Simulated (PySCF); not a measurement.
## Spinor energies of No⁹⁰⁺ (nobelium, charge +90)

Start: [Ne] 3s2. Calculated with PySCF 2.14 in an uncontracted even-tempered set (17 s from 42 bohr⁻², ratio 2.4; 15 p from 54 bohr⁻², ratio 2.4; 4 d from 170 bohr⁻², ratio 2.6; 4 f from 260 bohr⁻², ratio 2.6): generalised Hartree-Fock with the X2C-1e Hamiltonian and a Gaussian nucleus; one run each with spin-orbit coupling (SO) switched off, then screened by Boettger's factors.

| spinor shell | electrons | ε, spin-free (eV) | ε, screened SO (eV) | weight of nominal j (screened SO) | rms radius, screened SO (bohr) |
| --- | --- | --- | --- | --- | --- |
| 1s1/2 | 2 | -160056.4 | -159940.4 | 1.000 | 0.0129 |
| 2s1/2 | 2 | -38732.7 | -38703.1 | 1.000 | 0.0518 |
| 2p1/2 | 2 | -32821.0 | -37850.2 | 1.000 | 0.0429 |
| 3s1/2 | 2 | -15658.0 | -15652.6 | 1.000 | 0.126 |

Question: Where does 2p3/2 lie, and what is the 2p spin-orbit splitting (screened SO)?

Answer: At -31211.8 eV, 6638.4 eV above 2p1/2.

```
   quantity     spin-free   screened SO
E (hartree)  -24262.84445  -24400.03410
        M_J             0             0
       ⟨J²⟩         0.000         0.000
       ⟨L²⟩         0.000         0.164
       ⟨S²⟩         0.000         0.164
```

Breit and QED terms are absent; they matter most for the inner s and p1/2 levels.

Densities and radii are taken from the X2C orbitals without a picture-change correction, which distorts them close to the nucleus.

Without spin-orbit coupling the j labels of p, d and f shells carry no meaning; the spin-free column gives the mean over the occupied spinors of each nl shell.
